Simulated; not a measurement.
# One elementary step

Start structure (AlNH6O3, singlet), relaxed at PBE0-D4/def2-TZVP:

```xyz
11
angstrom
Al -0.3178 0.1864 -0.2336
N 1.4560 0.5283 -0.0608
O -1.0317 -0.0697 -1.7630
O -1.3240 0.7966 1.0232
H 0.8001 -1.4360 0.9271
O -0.1279 -1.5716 0.6655
H 1.7609 1.2579 0.5665
H 2.0959 0.4956 -0.8396
H -0.5521 -0.0222 -2.5857
H -2.0869 1.3396 0.8394
H -0.6728 -1.5049 1.4611
```

The step: AlNH₄O₂ ([NH2][Al]([OH])[OH]) + H₂O → AlH₃O₃ ([OH][Al]([OH])[OH]) + NH₃ (still joined by a long Al–N bond); bonds formed: N2–H5; dative contacts that become bonds: Al1–O6; bonds broken: H5–O6; bonds weakened to dative contacts: Al1–N2. Program: an electronic-structure code. Basis: def2-TZVPP and def2-QZVPP. Cores are frozen in the correlated methods. Extrapolation: Hartree–Fock as exp(−7.88 √X), correlation as X^−2.97. Energies below are by CCSD(T) at an estimated basis limit (MP2 extrapolated from triple and quadruple zeta, plus CCSD(T) − MP2 in triple zeta).

Question: What are the electronic barrier and the energy of the step, from the start structure to the end structure? (To be estimated.)

Answer: The calculation gives: Barrier 0.213 eV; step energy -0.959 eV (downhill); reverse barrier, their difference, 1.172 eV. Barrier and step energy count from the start structure, the reverse barrier from the end structure.

The saddle point: One imaginary mode of 678i cm⁻¹.
```csv
pair,start (Å),saddle (Å),end (Å)
Al1–O6,1.98,1.91,1.72
N2–H5,2.29,1.46,1.01
Al1–N2,1.81,1.89,2.01
H5–O6,0.97,1.12,2.75
```

Zero-point energy (harmonic, PBE0-D4): ZPE is 2.134 eV at the start and 2.059 eV at the saddle, so the barrier goes from 0.213 to 0.138 eV.

First-order rate constant out of the start structure at 498 K by transition-state theory, with harmonic vibrational free energies alone and no tunnelling: ΔA‡ = 0.215 eV, so k = (kB T/h) exp(−ΔA‡/kB T) ≈ 10^11 s⁻¹ (an order of magnitude at best: rotation, the number of equivalent paths and anharmonicity are left out).

The T1 diagnostic stays at or below 0.012.

The step is the kind of ligand exchange by which a precursor binds to a hydroxyl group, or is hydrolysed, in atomic layer deposition of oxides.

Labels in which every atom is bracketed show which atoms are joined, not bond orders.

For scale, one of the runs: CCSD(T)/def2-TZVPP, 250 basis functions, launched by `dft run in.yaml --threads 8 --pin off --events-out ev --progress --plain --max-ram 19148MiB`. Time: 100 s of wall clock on 8 CPU threads of an Arm Neoverse V1; the host was shared. Peak host memory: 5.6 GiB.
